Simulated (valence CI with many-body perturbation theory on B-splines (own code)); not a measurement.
E1 line list for Mc¹¹⁰⁺

Computed by configuration interaction combined with many-body perturbation theory (CI+MBPT): three valence electrons over a frozen Dirac-Fock core [He], radial functions for each j: 11 s, 11 p, 9 d, 7 f, 5 g, 2 h, 1 i, with the one-electron correlation potential Σ1, the two-electron term Σ2, the three-electron term Σ3, Breit, model QED; selected CI, second order for the rest (own B-spline code, finite nucleus).

The last digits are not significant, and no measured levels were compared; by estimate large intervals hold to a few tenths of a per cent, small ones and those within an open d or f shell to about a per cent. The start configuration was taken from a lighter ion of the sequence.

Lines 1 to 50 of 296 in falling wavelength, among levels below 392780 × 10³ cm⁻¹, chosen from the strongest by gf and those to the six lowest levels. Wavelengths and rates use the calculated energies. Electric multipoles are in the length gauge, E1 and E2 with the static RPA response of the core. Weak lines are less certain than strong ones. Lines between different terms over intervals too small for the method are left out, as are lines whose strength nearly cancels. The highest levels of a list are the least certain.

Levels are named by their leading jj configuration (3d3/2^4 stands for four electrons in 3d with j = 3/2), which in mixed levels can hold well under half, so a name can repeat and another be missing. Letters in brackets count levels of one name in rising energy.

```csv
λ vac (Å),Upper,Lower,A (s⁻¹),log gf,Branch %
78.33,(2p1/2^2 4f7/2) J=7/2,(2p1/2^2 4d5/2) J=5/2,3.58e+10,-0.58,0.0
78.17,(2s 2p1/2 4f7/2) J=5/2,(2s 2p1/2 4d5/2) J=3/2,3.18e+10,-0.76,0.0
77.59,(2s 2p1/2 4f7/2) J=7/2 [b],(2s 2p1/2 4d5/2) J=5/2 [b],3.35e+10,-0.62,0.0
76.44,(2s 2p1/2 4f7/2) J=7/2 [a],(2s 2p1/2 4d5/2) J=5/2 [a],3.81e+10,-0.57,0.0
75.54,(2s 2p1/2 4f7/2) J=9/2,(2s 2p1/2 4d5/2) J=7/2,4.00e+10,-0.47,0.0
75.24,(2s^2 4f7/2) J=7/2,(2s^2 4d5/2) J=5/2,4.02e+10,-0.56,0.0
42.24,(2s 2p1/2 2p3/2) J=5/2,(2s^2 2p3/2) J=3/2,3.97e+09,-2.20,0.7
36.46,(2s 2p1/2 4f5/2) J=3/2,(2s 2p1/2 4d3/2) J=1/2,2.43e+11,-0.71,0.0
36.27,(2p1/2^2 4f5/2) J=5/2,(2p1/2^2 4d3/2) J=3/2,3.35e+11,-0.40,0.0
36.25,(2s 2p1/2 4f5/2) J=5/2 [b],(2s 2p1/2 4d3/2) J=3/2 [b],2.73e+11,-0.49,0.0
35.88,(2s 2p1/2 4f5/2) J=5/2 [a],(2s 2p1/2 4d3/2) J=3/2 [a],3.36e+11,-0.41,0.0
35.69,(2s 2p1/2 4f5/2) J=7/2,(2s 2p1/2 4d3/2) J=5/2,3.46e+11,-0.28,0.0
35.65,(2s^2 4f5/2) J=5/2,(2s^2 4d3/2) J=3/2,3.52e+11,-0.40,0.0
34.23,(2p1/2^2 4d5/2) J=5/2,(2p1/2^2 4p3/2) J=3/2,6.70e+11,-0.15,0.0
34.11,(2s 2p1/2 4d5/2) J=7/2,(2s 2p1/2 4p3/2) J=5/2,6.57e+11,-0.04,0.0
33.89,(2s 2p1/2 4d5/2) J=5/2 [a],(2s 2p1/2 4p3/2) J=3/2 [a],6.78e+11,-0.16,0.0
33.71,(2s 2p1/2 4d5/2) J=5/2 [b],(2s 2p1/2 4p3/2) J=3/2 [b],5.83e+11,-0.22,0.0
33.55,(2s 2p1/2 4d5/2) J=3/2,(2s 2p1/2 4p3/2) J=1/2,5.14e+11,-0.46,0.0
33.51,(2s^2 4d5/2) J=5/2,(2s^2 4p3/2) J=3/2,7.08e+11,-0.15,0.0
27.16,(2s 2p1/2 2p3/2) J=3/2 [b],(2s^2 2p3/2) J=3/2,1.04e+10,-2.34,0.0
26.72,(2s 2p1/2 2p3/2) J=1/2,(2s^2 2p3/2) J=3/2,1.56e+10,-2.48,0.0
26.36,(2s 2p1/2^2) J=1/2,(2s^2 2p1/2) J=1/2,3.32e+10,-2.16,100.0
26.32,(2p1/2^2 2p3/2) J=3/2,(2s 2p1/2 2p3/2) J=3/2 [b],2.00e+10,-2.08,0.0
19.55,(2p1/2^2 2p3/2) J=3/2,(2s 2p1/2 2p3/2) J=5/2,1.05e+11,-1.62,0.0
18.66,(2p1/2^2 2p3/2) J=3/2,(2s 2p1/2 2p3/2) J=3/2 [a],2.42e+10,-2.30,0.0
14.54,(2p1/2^2 3d5/2) J=5/2,(2p1/2^2 3p3/2) J=3/2,1.97e+12,-0.43,0.0
14.43,(2s 2p1/2 3d5/2) J=5/2 [a],(2s 2p1/2 3p3/2) J=3/2 [a],2.00e+12,-0.43,0.0
14.41,(2s 2p1/2 3d5/2) J=7/2,(2s 2p1/2 3p3/2) J=5/2,2.02e+12,-0.30,0.0
14.38,(2s 2p1/2 3d5/2) J=5/2 [b],(2s 2p1/2 3p3/2) J=3/2 [b],1.72e+12,-0.49,0.0
14.35,(2s 2p1/2 3d5/2) J=3/2,(2s 2p1/2 3p3/2) J=1/2,1.62e+12,-0.70,0.0
14.22,(2s^2 3d5/2) J=5/2,(2s^2 3p3/2) J=3/2,2.14e+12,-0.41,0.0
7.584,(2s 2p1/2 4d3/2) J=3/2 [b],(2s 2p1/2 4p1/2) J=1/2 [b],2.45e+13,-0.07,0.4
7.568,(2s 2p1/2 4d3/2) J=1/2,(2s 2p1/2 4p1/2) J=1/2 [b],3.64e+13,-0.20,0.5
7.514,(2s 2p1/2 4p3/2) J=3/2 [b],(2s 2p1/2 4s) J=1/2 [b],2.73e+13,-0.03,2.9
7.510,(2s 2p1/2 4p3/2) J=1/2,(2s 2p1/2 4s) J=1/2 [b],4.20e+13,-0.15,3.1
7.487,(2s^2 4d3/2) J=3/2,(2s^2 4p1/2) J=1/2,4.55e+13,0.18,0.8
7.484,(2p1/2^2 4d3/2) J=3/2,(2p1/2^2 4p1/2) J=1/2,4.58e+13,0.19,3.1
7.465,(2s 2p1/2 4d3/2) J=3/2 [a],(2s 2p1/2 4p1/2) J=1/2 [a],4.42e+13,0.17,1.6
7.465,(2s 2p1/2 4d3/2) J=5/2,(2s 2p1/2 4p1/2) J=3/2,4.60e+13,0.36,3.4
7.463,(2p1/2^2 4p3/2) J=3/2,(2p1/2^2 4s) J=1/2,5.04e+13,0.23,5.0
7.438,(2s 2p1/2 4p3/2) J=3/2 [a],(2s 2p1/2 4s) J=1/2 [a],4.93e+13,0.21,8.6
7.430,(2s 2p1/2 4d3/2) J=3/2 [b],(2s 2p1/2 4p1/2) J=3/2,2.06e+13,-0.17,0.4
7.429,(2s^2 4p3/2) J=3/2,(2s^2 4s) J=1/2,5.16e+13,0.23,17.2
7.427,(2s 2p1/2 4p3/2) J=5/2,(2s 2p1/2 4s) J=3/2,5.15e+13,0.41,17.9
7.418,(2s 2p1/2 4p3/2) J=3/2 [b],(2s 2p1/2 4s) J=3/2,2.30e+13,-0.12,2.4
3.151,(2s 2p1/2 3d3/2) J=3/2 [b],(2s 2p1/2 3p1/2) J=1/2 [b],8.08e+13,-0.32,0.6
3.144,(2s 2p1/2 3d3/2) J=1/2,(2s 2p1/2 3p1/2) J=1/2 [b],1.10e+14,-0.48,0.7
3.102,(2s 2p1/2 3p3/2) J=3/2 [b],(2s 2p1/2 3s) J=1/2 [b],1.01e+14,-0.23,9.8
3.098,(2s 2p1/2 3p3/2) J=1/2,(2s 2p1/2 3s) J=1/2 [b],1.48e+14,-0.37,7.2
3.076,(2p1/2^2 3d3/2) J=3/2,(2p1/2^2 3p1/2) J=1/2,1.55e+14,-0.06,6.7
```

Problem. How does gf follow from A for the line at 3.098 Å?

Solution. gf = 1.4992 × (2J+1)_upper × A / σ², with σ = 32281593 cm⁻¹ and 2J+1 = 2: gf = 0.427.

Run time: the run behind this took 1.9 min on one thread of Arm Neoverse V1. The host was shared, so the time is rough.
